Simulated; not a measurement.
Input (PBE0/def2-TZVP):

Input:
```yaml
crystal:
  periodic: [false, false, false]
  atoms:
    - {symbol: Sb, position_ang: [-0.00000000, -0.00000000, -1.29667752]}
    - {symbol: Sb, position_ang: [0.00000000, 0.00000000, 1.29667752]}
basis:
  gaussian:
    orbitals: def2-TZVP
hamiltonian:
  xc: {name: PBE0}
total_charge: 1
magnetization: {spin_polarized: true, initial_magnetization: 1}
```

Output:

```
Functional definition: PBE0
integrals: 0.03 GiB planned
882 factors; their error is unknown
mean field: 0.41 GiB planned
mean field evaluation 1: about -13066.6453 eV, gradient 1.4e1 eV
mean field evaluation 2: about -13066.7698 eV, gradient 1.5e1 eV
mean field evaluation 4: about -13067.4696 eV, gradient 2.8e-1 eV
mean field evaluation 8: about -13067.8300 eV, gradient 5.8e-3 eV
mean field evaluation 16: about -13067.8300 eV, gradient 8.1e-5 eV
mean field evaluation 32: about -13067.7341 eV, gradient 1.0e0 eV
mean field -13067.83000836 eV, -480.2338951140 hartree, gradient 9.2e-6 eV, S^2 0.752370; 4 other end points of the search recorded, 0 dependent functions left out
reference -13067.83003382 eV, -480.2338960495 hartree; 23, 22 occupied and 77, 78 virtual orbitals, 882 factors
Total energy: -13067.83003382 eV, -480.2338960495 hartree
```
